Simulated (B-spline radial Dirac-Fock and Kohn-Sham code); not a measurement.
Scattering functions of Md⁶⁶⁺

System: mendelevium as Md⁶⁶⁺ in the configuration [Ar] 3d10 4s2 4p5.

Input of the calculation (task.json; shells as n, l, electrons):

```json
{"items": [{
  "Z": 101,
  "q": 66,
  "cfg": [[1, 0, 2], [2, 0, 2], [2, 1, 6], [3, 0, 2], [3, 1, 6], [3, 2, 10], [4, 0, 2], [4, 1, 5]],
  "A": 258,
  "rrms": 5.8921,
  "do": ["scatter"],
  "s": [0.0, 0.05, 0.1, 0.15, 0.2, 0.25, 0.3, 0.35, 0.4, 0.45, 0.5, 0.6, 0.7, 0.8, 0.9, 1.0, 1.1, 1.2, 1.4, 1.6, 1.8, 2.0, 2.5, 3.0, 3.5, 4.0, 5.0, 6.0],
  "pz": [0, 0.1, 0.15, 0.21, 0.31, 0.45, 0.65, 0.94, 1.4, 2.0, 2.9, 4.2, 6.1, 8.9, 13.0, 19.0, 27.0, 40.0, 58.0, 84.0, 120.0],
  "hv_scatter": [1000, 5000, 10000, 20000, 50000, 100000, 500000, 1000000]
}]}
```

Run with: `python xray_run.py task.json out`

These are calculated numbers from a radial finite-basis atomic code; the model is configuration-average Dirac-Fock orbitals. f₀ is the Fourier transform of the spherical electron density, S the Waller-Hartree incoherent function, and s = sin θ/λ. The electron scattering factor follows from the Mott-Bethe formula f_e = 0.023934 Å⁻¹·(Z − f₀)/s².

```
s (Å⁻¹)      f₀       S  f_e (Å)
      0  35.000   0.000        –
   0.05  34.984   0.017  632.013
    0.1  34.935   0.066  158.120
   0.15  34.854   0.148   70.362
    0.2  34.741   0.262   39.646
   0.25  34.597   0.406   25.429
    0.3  34.423   0.580   17.705
   0.35  34.219   0.781   13.048
    0.4  33.986   1.009   10.024
   0.45  33.726   1.260    7.951
    0.5  33.439   1.533    6.468
    0.6  32.793   2.136    4.535
    0.7  32.060   2.801    3.367
    0.8  31.252   3.511    2.608
    0.9  30.384   4.250    2.087
      1  29.469   5.004    1.712
    1.1  28.521   5.764    1.434
    1.2  27.552   6.520    1.221
    1.4  25.601   7.997    0.921
    1.6  23.698   9.408    0.723
    1.8  21.900  10.738    0.584
      2  20.241  11.982    0.483
    2.5  16.755  14.699    0.323
      3  14.065  16.916    0.231
    3.5  11.903  18.798    0.174
      4  10.105  20.475    0.136
      5   7.450  23.365    0.090
      6   5.916  25.676    0.063
```

f₀ starts at the number of electrons, 35, and has fallen to half at s ≈ 2.39 Å⁻¹. The sum of ⟨r²⟩ over the electrons is 0.8836 bohr². For an ion f_e diverges as s goes to zero, because of the net charge.
